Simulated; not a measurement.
Pu68+, configuration [Ar] 3d8.

Calculated with a radial shooting solver on a logarithmic mesh with Libxc functionals: Dirac Kohn-Sham, LB94 model potential, spin-unpolarised, spherical densities, finite nucleus; open shells fill j = l - 1/2 first; Fermi nuclear charge, rms radius 5.8948 fm.

Energy parts (hartree):
part                   energy
kinetic            31978.0952
electron-nucleus  -60185.7165
Hartree             3399.1472
(The LB94 potential has no energy functional, so no total or exchange-correlation energy is given.)

Orbitals (lengths in bohr, moments of r in powers of bohr; <r^-3> diverges for s and p1/2; r(90%) holds 90 % of the orbital's charge):
orbital  occ.  eigenvalue (hartree)  r(90%)  <r^-3>  <1/r>       <r^4>
1s1/2       2             -4670.038  0.0245       -  127.4   1.738e-07
2s1/2       2             -1020.245  0.0862       -  32.51  0.00002291
2p1/2       2             -993.4171  0.0744       -  32.54  0.00001292
2p3/2       4             -834.5023  0.0881   38780  23.50  0.00002518
3s1/2       2             -376.5768   0.204       -  12.13   0.0007358
3p1/2       2             -364.7674   0.196       -  12.07   0.0006097
3p3/2       4             -325.6171   0.219   10410  9.660   0.0009569
3d3/2       4             -307.6820   0.194    1881  9.548   0.0005755
3d5/2       4             -299.5707   0.200    1430  9.072   0.0006537

The highest occupied level is 3d5/2 at -8151.7 eV. The density falls to 0.001 e/bohr^3 at r = 0.49 bohr.

Timing: the run behind this took 0.07 s on one thread (processor not recorded).
